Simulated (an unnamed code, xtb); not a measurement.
C4H9OPSi: 6 structures ranked

6 gas-phase structures of C4H9OPSi, from a drawn sample of its isomers (lower ones may exist). Each was relaxed with GFN2-xTB; where two conformers were screened, the lower at r2SCAN-D4/def2-SVP is listed:

A. `P[Si@@H]1CCC=CO1`, a singlet
B. `O=[P@@H]1CC=C([SiH3])C1`, a singlet
C. `O=[P@@H]1C=C([SiH3])CC1`, a singlet
D. `C=C1CC[Si@H](P)O1`, a singlet
E. `C[C@@H]1C=CO[Si@@H]1P`, a singlet
F. `C=C1O[Si@@H](P)[C@@H]1C`, a singlet

Task: Estimate their order in r2SCAN-D4/def2-SVP energy at these geometries, lowest first.

Result: Calculated order at r2SCAN-D4/def2-SVP: A (0.0), D (1.6), E (6.2), F (19.1), B (22.6), C (24.7) kcal/mol.

Energies above the lowest of each column, in kcal/mol; the last columns are at B3LYP/def2-SVP geometries and were run for some of them only (a dash: not run or not comparable):

```json
{"structure": "A", "GFN2-xTB": "5.3", "HF/STO-3G": "0.0", "r2SCAN-D4/def2-SVP": "0.0", "B3LYP/def2-SVP": "0.0", "CCSD(T)/def2-SVP + ΔMP2/def2-TZVPP": "0.0"}
{"structure": "D", "GFN2-xTB": "6.4", "HF/STO-3G": "1.3", "r2SCAN-D4/def2-SVP": "1.6", "B3LYP/def2-SVP": "1.2", "CCSD(T)/def2-SVP + ΔMP2/def2-TZVPP": "0.4"}
{"structure": "E", "GFN2-xTB": "6.7", "HF/STO-3G": "3.9", "r2SCAN-D4/def2-SVP": "6.2", "B3LYP/def2-SVP": "5.7", "CCSD(T)/def2-SVP + ΔMP2/def2-TZVPP": "4.0"}
{"structure": "F", "GFN2-xTB": "22.5", "HF/STO-3G": "24.1", "r2SCAN-D4/def2-SVP": "19.1", "B3LYP/def2-SVP": "18.0", "CCSD(T)/def2-SVP + ΔMP2/def2-TZVPP": "–"}
{"structure": "B", "GFN2-xTB": "0.0", "HF/STO-3G": "97.5", "r2SCAN-D4/def2-SVP": "22.6", "B3LYP/def2-SVP": "–", "CCSD(T)/def2-SVP + ΔMP2/def2-TZVPP": "–"}
{"structure": "C", "GFN2-xTB": "1.9", "HF/STO-3G": "99.0", "r2SCAN-D4/def2-SVP": "24.7", "B3LYP/def2-SVP": "–", "CCSD(T)/def2-SVP + ΔMP2/def2-TZVPP": "–"}
```

CCSD(T)/def2-SVP + ΔMP2/def2-TZVPP puts A lowest of those it was run on, with D within 1 kcal/mol; GFN2-xTB picks B. Some further structures that were screened fall inside this span and aren't listed. Flexible structures stand in one conformer each, not always the lowest. Frequencies (GFN2-xTB) were run for A, D, E alone. ΔMP2 is the change of the MP2 energy from the smaller to the larger basis.

Over these structures GFN2-xTB departs from r2SCAN-D4/def2-SVP by 11.7 kcal/mol on average once a common shift is removed. The r2SCAN-D4/def2-SVP energy: about 1.8 s on a shared host (unnamed code, xtb 6.7.1).

Hardware for the timed runs behind this: 2 threads of Intel Xeon 6975P-C (Granite Rapids). The machines were shared, and the unnamed code was a development build.
